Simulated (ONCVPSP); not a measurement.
# Pseudopotential generation for cerium: ONCV, PBEsol, scalar-relativistic.

* Element: Ce (Z = 58)
* Generator: ONCVPSP 4.0.1
* Type: optimised norm-conserving Vanderbilt (ONCV)
* Functional: PBEsol
* Relativity: scalar-relativistic
* Frozen core: [Kr] 4d10
* Valence charge: 12
* Reference configuration: 4f1 5s2 5p6 5d1 6s2
* Partial waves: 5s+6s: rc 2.00 bohr, ncon 5, nbas 8, qcut 7.6 1/bohr, 2 projectors; 5p: rc 2.20 bohr, ncon 4, nbas 7, qcut 5.1 1/bohr, 1 projector; 5d: rc 2.40 bohr, ncon 4, nbas 8, qcut 3.4 1/bohr, 2 projectors, debl 2.6 Ha; 4f: rc 0.90 bohr, ncon 3, nbas 6, qcut 11.7 1/bohr, 3 projectors, debl 3.6 Ha
* Local potential: polynomial inside 0.75 bohr (lpopt 5, dvloc0 3 Ha)
* Core correction: polynomial model core, fcfact 0.55

All-electron outer shells of the reference configuration (PBEsol, scalar-relativistic, ld1.x):

| shell | level (eV) | outermost node (bohr) | outermost maximum (bohr) |
| --- | --- | --- | --- |
| 4d | -110.40 | 0.31 | 0.66 |
| 5s | -40.61 | 0.75 | 1.37 |
| 5p | -23.22 | 0.81 | 1.55 |
| 4f | -5.42 | – | 0.71 |
| 6s | -3.77 | 1.82 | 3.72 |
| 5d | -3.07 | 0.92 | 2.18 |

Problem. Does the generator finish with these settings?

Solution. No. ONCVPSP 4.0.1 stopped with "ERROR pspot: first pseudo wave function has node, program will stop": the optimised pseudo-wave of the first projector has a node, so the radial equation cannot be inverted for a potential. It happened in the s channel.

Run time: the ONCVPSP run behind this lasted 0.21 s of wall time on one thread (processor not recorded).
